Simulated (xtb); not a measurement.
Relaxation of isotetrasilane (intended: bonds 10 H–Si, 3 Si–Si; torsions set: Si1-Si2-Si3-H9 = 0 deg, Si1-Si2-Si4-H12 = 60 deg). Method: GFN2-xTB as run in xtb.

```bash
xtb start.xyz --gfn 2 --chrg 0 --uhf 2 --ohess vtight --cycles 600 --iterations 500
```

```xyz
14

Si    -2.232778    -0.132069     0.036396
Si     0.003830     0.418005     0.371575
Si     1.008880     1.262380    -1.550396
Si     1.217215    -1.330167     1.314263
H     -3.036061     0.976800    -0.483743
H     -2.349198    -1.219403    -0.939184
H     -2.909880    -0.592955     1.250678
H      0.017471     1.518612     1.366687
H      0.104588     1.332333    -2.700616
H      2.128607     0.408695    -1.956797
H      1.557807     2.609446    -1.379450
H      1.225017    -2.544673     0.495488
H      2.621319    -0.998100     1.566296
H      0.643514    -1.708604     2.608659
```

Output:

```
   -------------------------------------------------
          |                Calculation Setup                |
           -------------------------------------------------

          program call               : xtb start.xyz --gfn 2 --chrg 0 --uhf 2 --ohess vtight --cycles 600 --iterations 500
          coordinate file            : start.xyz


           -------------------------------------------------
          |                 G F N 2 - x T B                 |
           -------------------------------------------------

        Reference                      10.1021/acs.jctc.8b01176
      * Hamiltonian:
        H0-scaling (s, p, d)           1.850000    2.230000    2.230000
        zeta-weighting                 0.500000
      * Dispersion:
        s8                             2.700000
        a1                             0.520000
        a2                             5.000000
        s9                             5.000000
      * Repulsion:
        kExp                           1.500000    1.000000
        rExp                           1.000000
      * Coulomb:
        alpha                          2.000000
        third order                    shell-resolved
        anisotropic                    true
        a3                             3.000000
        a5                             4.000000
        cn-shift                       1.200000
        cn-exp                         4.000000
        max-rad                        5.000000


          ...................................................
          :                      SETUP                      :
          :.................................................:
          :  # basis functions                  50          :
          :  # atomic orbitals                  46          :
          :  # shells                           22          :
          :  # electrons                        26          :
          :  max. iterations                   500          :
          :  Hamiltonian                  GFN2-xTB          :
          :  restarted?                      false          :
          :  GBSA solvation                  false          :
          :  PC potential                    false          :
          :  electronic temp.          300.0000000     K    :
          :  accuracy                    1.0000000          :
          :  -> integral cutoff          0.2500000E+02      :
          :  -> integral neglect         0.1000000E-07      :
          :  -> SCF convergence          0.1000000E-05 Eh   :
          :  -> wf. convergence          0.1000000E-03 e    :
          :  Broyden damping             0.4000000          :
          :  net charge                          0          :
          :  unpaired electrons                  2          :
          ...................................................

 iter      E             dE          RMSdq      gap      omega  full diag
   1    -11.8002138 -0.118002E+02  0.626E+00    0.29       0.0  T
   2    -11.9390571 -0.138843E+00  0.362E+00    0.26       1.0  T
   3    -11.9102262  0.288308E-01  0.367E+00    0.35       1.0  T
   4    -11.9269767 -0.167505E-01  0.267E+00    0.31       1.0  T
   5    -11.9258299  0.114681E-02  0.209E+00    0.36       1.0  T
   6    -11.9377885 -0.119586E-01  0.164E+00    0.37       1.0  T
   7    -11.9427283 -0.493971E-02  0.887E-01    0.40       1.0  T
   8    -11.9427670 -0.387367E-04  0.853E-01    0.40       1.0  T
   9    -11.9444744 -0.170739E-02  0.256E-01    0.43       1.0  T
  10    -11.9446077 -0.133291E-03  0.158E-01    0.42       1.0  T
  11    -11.9445651  0.426119E-04  0.188E-01    0.42       1.0  T
  12    -11.9446487 -0.836382E-04  0.179E-02    0.43       1.5  T
  13    -11.9446482  0.493339E-06  0.237E-02    0.43       1.1  T
  14    -11.9446488 -0.544639E-06  0.190E-02    0.43       1.4  T
  15    -11.9446493 -0.548236E-06  0.716E-03    0.43       3.7  T
  16    -11.9446493 -0.451306E-07  0.443E-03    0.43       6.0  T
  17    -11.9446494 -0.139818E-07  0.284E-03    0.43       9.4  T
  18    -11.9446494 -0.136553E-07  0.339E-04    0.43      78.8  T
  19    -11.9446494 -0.213625E-10  0.405E-04    0.43      66.0  T

   *** convergence criteria satisfied after 19 iterations ***

         #    Occupation            Energy/Eh            Energy/eV
      -------------------------------------------------------------
         1        2.0000           -0.7711503             -20.9841
       ...           ...                  ...                  ...
         8        2.0000           -0.4235297             -11.5248
         9        2.0000           -0.4225103             -11.4971
        10        2.0000           -0.4221858             -11.4883
        11        2.0000           -0.3965291             -10.7901
        12        1.6463           -0.3491180              -9.5000
        13        1.3537           -0.3479726              -9.4688
        14        0.9997           -0.2129944              -5.7959 (HOMO)
[...]
          |                Geometry Summary                 |
           -------------------------------------------------

      molecular mass/u    :      122.4214023
   center of mass at/Å    :       -0.0768340       0.0008099       0.0206666
  moments of inertia/u·Å² :        0.1498516E+03   0.5375246E+03   0.6615396E+03
rotational constants/cm⁻¹ :        0.1124955E+00   0.3136160E-01   0.2548242E-01

 * 12 selected distances

     #   Z          #   Z                                           value/Å
     1  14 Si       2  14 Si                                      2.3033381
     2  14 Si       3  14 Si                                      2.3052387 (max)
     1  14 Si       5   1 H                                       1.4732141
     1  14 Si       6   1 H                                       1.4705477
     1  14 Si       7   1 H                                       1.4700683
     2  14 Si       8   1 H                                       1.4846847
     3  14 Si       9   1 H                                       1.4758443
     3  14 Si      10   1 H                                       1.4666171
     3  14 Si      11   1 H                                       1.4660569
     4  14 Si      12   1 H                                       1.4551564
     4  14 Si      13   1 H                                       1.4576802
     4  14 Si      14   1 H                                       1.4544493 (min)

 * 2 distinct bonds (by element types)

   Z      Z             #   av. dist./Å        max./Å        min./Å
   1 H   14 Si         10     1.4674319     1.4846847     1.4544493
  14 Si  14 Si          2     2.3042884     2.3052387     2.3033381

           -------------------------------------------------
          |               Frequency Printout                |
           -------------------------------------------------
 projected vibrational frequencies (cm⁻¹)
eigval :       -0.00    -0.00    -0.00    -0.00     0.00     0.00
eigval :       34.04    41.58    46.12    57.40    76.13    94.49
eigval :      156.40   168.55   203.36   334.74   368.76   378.97
eigval :      400.75   449.94   459.96   514.57   601.70   617.67
eigval :      750.42   769.68   788.70   795.46   812.14   821.26
eigval :      852.32   856.06  2024.79  2122.85  2144.09  2178.52
eigval :     2183.62  2196.91  2203.41  2304.69  2316.68  2333.49
 reduced masses (amu)
   1: 23.07   2: 24.11   3: 24.35   4: 24.87   5: 25.65   6: 25.37   7: 19.52   8: 26.33
   9: 10.61  10:  3.50  11: 16.14  12: 22.74  13:  3.02  14:  1.67  15:  2.75  16:  3.50
  17:  6.85  18:  6.10  19: 12.16  20: 12.15  21:  5.19  22: 25.14  23:  3.00  24:  3.18
  25:  2.15  26:  3.04  27:  2.17  28:  2.75  29:  1.97  30:  2.16  31:  1.77  32:  1.83
  33:  1.87  34:  1.89  35:  1.99  36:  2.04  37:  1.47  38:  2.04  39:  1.55  40:  1.48
  41:  1.93  42:  2.18
 IR intensities (km·mol⁻¹)
   1:  0.07   2:  0.01   3:  0.10   4:  0.07   5:  0.01   6:  0.02   7:  0.96   8:  0.11
   9:  0.19  10:  0.09  11:  0.73  12:  0.37  13:  0.72  14:  0.47  15:  0.42  16: 23.56
  17: 13.95  18: 22.19  19:  9.66  20: 43.84  21: 34.94  22:  2.39  23:321.76  24:383.62
  25:143.60  26:******  27: 77.03  28:112.02  29:103.15  30:402.09  31:148.58  32:161.58
  33:266.68  34:304.76  35:416.67  36:393.67  37:152.85  38:402.26  39:178.54  40:118.43
Molecule has no symmetry elements
It seems to be the C1 point group
  41:333.18  42:413.32
 Raman intensities (Ä⁴*amu⁻¹)
   1:  0.00   2:  0.00   3:  0.00   4:  0.00   5:  0.00   6:  0.00   7:  0.00   8:  0.00
   9:  0.00  10:  0.00  11:  0.00  12:  0.00  13:  0.00  14:  0.00  15:  0.00  16:  0.00
  17:  0.00  18:  0.00  19:  0.00  20:  0.00  21:  0.00  22:  0.00  23:  0.00  24:  0.00
  25:  0.00  26:  0.00  27:  0.00  28:  0.00  29:  0.00  30:  0.00  31:  0.00  32:  0.00
  33:  0.00  34:  0.00  35:  0.00  36:  0.00  37:  0.00  38:  0.00  39:  0.00  40:  0.00
  41:  0.00  42:  0.00
 output can be read by thermo (or use thermo option).
 writing <g98.out> molden fake output.
 recommended (thermochemical) frequency scaling factor: 1.0
           -------------------------------------------------
          |             Thermodynamic Functions             |
           -------------------------------------------------

c1  symmetry found (for desy threshold:  0.10E+00) used in thermo

          ...................................................
          :                      SETUP                      :
          :.................................................:
          :  # frequencies                          36      :
          :  # imaginary freq.                       0      :
          :  linear?                             false      :
          :  only rotor calc.                    false      :
          :  symmetry                               c1      :
          :  rotational number                       1      :
          :  scaling factor                  1.0000000      :
          :  rotor cutoff                   50.0000000 cm⁻¹ :
          :  imag. cutoff                  -20.0000000 cm⁻¹ :
          :.................................................:

    mode    ω/cm⁻¹     T·S(HO)/kcal·mol⁻¹    T·S(FR)/kcal·mol⁻¹   T·S(vib)
   ------------------------------------------------------------------------
       1     34.04    -1.66339 ( 17.68%)    -1.17015 ( 82.32%)    -1.25735
       2     41.58    -1.54511 ( 32.35%)    -1.11091 ( 67.65%)    -1.25139
       3     46.12    -1.48399 ( 41.99%)    -1.08026 ( 58.01%)    -1.24977
       4     57.40    -1.35494 ( 63.47%)    -1.01545 ( 36.53%)    -1.23092
       5     76.13    -1.18911 ( 84.31%)    -0.93186 ( 15.69%)    -1.14875
       6     94.49    -1.06288 ( 92.73%)    -0.86788 (  7.27%)    -1.04870
       7    156.40    -0.77307 ( 98.97%)    -0.71865 (  1.03%)    -0.77251
       8    168.55    -0.73096 ( 99.23%)    -0.69650 (  0.77%)    -0.73069
       9    203.36    -0.62685 ( 99.64%)    -0.64088 (  0.36%)    -0.62690
   ------------------------------------------------------------------------

   temp. (K)  partition function   enthalpy   heat capacity  entropy
                                   cal/mol     cal/K/mol   cal/K/mol   J/K/mol
 298.15  VIB  0.138E+06             6107.208     32.062     40.271
         ROT  0.558E+06              888.752      2.981     29.275
         INT  0.770E+11             6995.961     35.043     69.546
         TR   0.131E+28             1481.254      4.968     40.303
         TOT                        8477.2147    40.0113   109.8486   459.6065

       T/K    H(0)-H(T)+PV         H(T)/Eh          T*S/Eh         G(T)/Eh
   ------------------------------------------------------------------------
    298.15    0.135093E-01    0.897373E-01    0.521926E-01    0.375447E-01
   ------------------------------------------------------------------------

         :::::::::::::::::::::::::::::::::::::::::::::::::::::
         ::                  THERMODYNAMIC                  ::
         :::::::::::::::::::::::::::::::::::::::::::::::::::::
         :: total free energy         -11.839449722016 Eh   ::
         ::.................................................::
         :: total energy              -11.876994388082 Eh   ::
         :: zero point energy           0.076227974443 Eh   ::
         :: G(RRHO) w/o ZPVE           -0.038683308377 Eh   ::
         :: G(RRHO) contrib.            0.037544666066 Eh   ::
         :::::::::::::::::::::::::::::::::::::::::::::::::::::

optimized geometry written to: xtbopt.xyz


           -------------------------------------------------
          | TOTAL ENERGY              -11.876994388082 Eh   |
          | TOTAL ENTHALPY            -11.787257112126 Eh   |
          | TOTAL FREE ENERGY         -11.839449722016 Eh   |
          | GRADIENT NORM               0.000319241329 Eh/α |
          | HOMO-LUMO GAP               2.071203619785 eV   |
           -------------------------------------------------
```

The run is a triplet (`--uhf 2`), not the singlet ground state. The relaxation converged with no imaginary frequencies, but the Si2–Si4 bond broke on the way: only 2 of the 3 intended Si–Si bonds remain. The final energies and frequencies belong to a loosely bound pair of radicals, SiH3 and Si3H7, not to intact isotetrasilane.
